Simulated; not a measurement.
The actinium ion Ac3+, [Rn]. All-electron calculation, non-relativistic Kohn-Sham, PBE, spin-polarised, spherical densities, point nucleus. Program: a radial shooting solver on a logarithmic mesh with Libxc functionals. Every spin shell is full or empty, so the densities are truly spherical. Functionals are evaluated on that one density, not self-consistently. Rank these orbital-free kinetic functionals by their error against the exact value of the orbitals, and give that value: Thomas-Fermi, von Weizsacker, TF + vW, TF + vW/9, TF + vW/5, LC94, APBEK, revAPBEK, Pearson, PG1, DePristo-Kress, Ernzerhof.

Answer. Exact: 23720.0 hartree. From best to worst, with 100 (|E| - |E exact|)/|E exact| (equal figures are ties): LC94 +0.04, APBEK +0.06, DePristo-Kress -0.19, revAPBEK +0.19, Ernzerhof -0.45, TF + vW/9 -0.65, Pearson -0.79, TF + vW/5 +2.39, Thomas-Fermi -4.44, PG1 +11.92, TF + vW +29.71, von Weizsacker -65.85.

Timing: the calculation behind this took 0.34 s of wall time on one thread (processor not recorded).
